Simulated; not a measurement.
Reactions of CH₄ClFOSi, SMILES `O[SiH](F)CCl`.

Program: an electronic-structure code. Geometries: PBE0-D4/def2-TZVP. ΔE: electronic, gas phase. CCSD(T)/CBS adds triple-zeta CCSD(T) − MP2 to the extrapolated MP2 energy (def2 sets, frozen cores). This one scheme is used for every species. DFT in def2-TZVPP. For Ge outer-core shells are correlated without core-valence functions, which leaves a few kJ/mol of doubt a bond. Scalar relativity is left out up to krypton. Each species was taken in one conformer, which may not be the lowest. Close contacts that the SMILES don't draw, and that count in the energies: Cl···Al 2.56 Å in `[AlH2][SiH]([SiH3])CCl`.

```csv
reaction,CCSD(T)/CBS(def2) (eV)
`O[SiH](F)CCl` + `C[SiH3]` → `O[SiH](F)C[SiH3]` + `CCl`,?
`O[SiH](F)CCl` + `[AlH2][SiH2][SiH3]` → `[AlH2][SiH]([SiH3])CCl` + `O[SiH2]F`,-0.06
`O[SiH](F)CCl` + `C[NH][GeH3]` → `C[N]([GeH3])[SiH](O)F` + `CCl`,-0.92
`O[SiH](F)CCl` + `C=CCl` → `Cl/C=C/CCl` + `O[SiH2]F`,0.33
`O[SiH](F)CCl` + CH₃SH → `CS[SiH](O)F` + `CCl`,-0.69
`O[SiH](F)CCl` + ethane → `CC[SiH](O)F` + `CCl`,?
```

Fill in the missing values. (An estimate is asked.)

Computed: `O[SiH](F)CCl` + `C[SiH3]` → `O[SiH](F)C[SiH3]` + `CCl`: -0.12 eV; `O[SiH](F)CCl` + ethane → `CC[SiH](O)F` + `CCl`: +0.01 eV.

Largest T1 diagnostic: 0.013, for `[AlH2][SiH2][SiH3]`.

Wall-clock times of runs on species here: PBE0-D4/def2-TZVP vibrational analysis (11 runs), 7.5 s to 3.1 min each. They ran on 2 to 4 threads of various AMD EPYC, Arm Neoverse and Intel Xeon processors (where recorded). Some shared hosts; development build.
